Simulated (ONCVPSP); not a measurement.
## No: ONCV pseudisation with PBE, scalar-relativistic reference atom.

| Quantity | Value |
| --- | --- |
| Element | nobelium (No) |
| Generator | ONCVPSP 4.0.1 |
| Type | optimised norm-conserving Vanderbilt (ONCV) |
| Functional | PBE |
| Relativity | scalar-relativistic |
| Frozen core | [Xe] 4f14 5d10 |
| Valence charge | 24 |
| Reference configuration | 5f14 6s2 6p6 7s1 (charge +1) |
| Partial waves | 6s+7s: rc 2.25 bohr, ncon 3, nbas 6, qcut 5.8 1/bohr, 2 projectors; 6p: rc 1.65 bohr, ncon 4, nbas 7, qcut 4.3 1/bohr, 1 projector; d scattering state at 0.02 Ha: rc 2.15 bohr, ncon 5, nbas 8, qcut 4.9 1/bohr, 1 projector; 5f: rc 1.25 bohr, ncon 4, nbas 9, qcut 15.7 1/bohr, 1 projector |
| Local potential | polynomial inside 0.90 bohr (lpopt 5, dvloc0 -1 Ha) |
| Core correction | polynomial model core, fcfact 0.75 |

In the d channel the program set the typed energies aside and used 0.050 Ha.

All-electron outer shells of the reference configuration (PBE, scalar-relativistic, ld1.x):

```
shell  level (eV)  outermost node (bohr)  outermost maximum (bohr)
   6s      -71.07                   0.64                      1.09
   6p      -32.65                   0.73                      1.35
   5f      -12.80                   0.36                      0.79
   7s       -9.79                   1.44                      2.93
```

Calculated quality:

| Quantity | Value |
| --- | --- |
| Cutoffs needed | 84 Ha and 96 Ha (the cutoffs (Ha) at which the residual kinetic energy of the hardest occupied pseudo-wave falls to 1 and 0.1 mHa per electron) |
| Ghost test | ghosts flagged at negative energy: s at -411.7 eV, p at -268.2 eV, d at -80.2 eV; GHOST(+) flagged for f at 470.0 eV; a true bound ghost makes a file unfit for plane-wave use |
| Largest excitation error | +66 meV (all-electron minus pseudo) for 5f13 6s2 6p6 6d1 7s2, out of 4 test configurations |
| rms error of d²Exc/dni dnj | 3.94 mHa without and 1.71 mHa with the model core |

Generation and tests took about 5.6 s on one core of a shared server CPU.
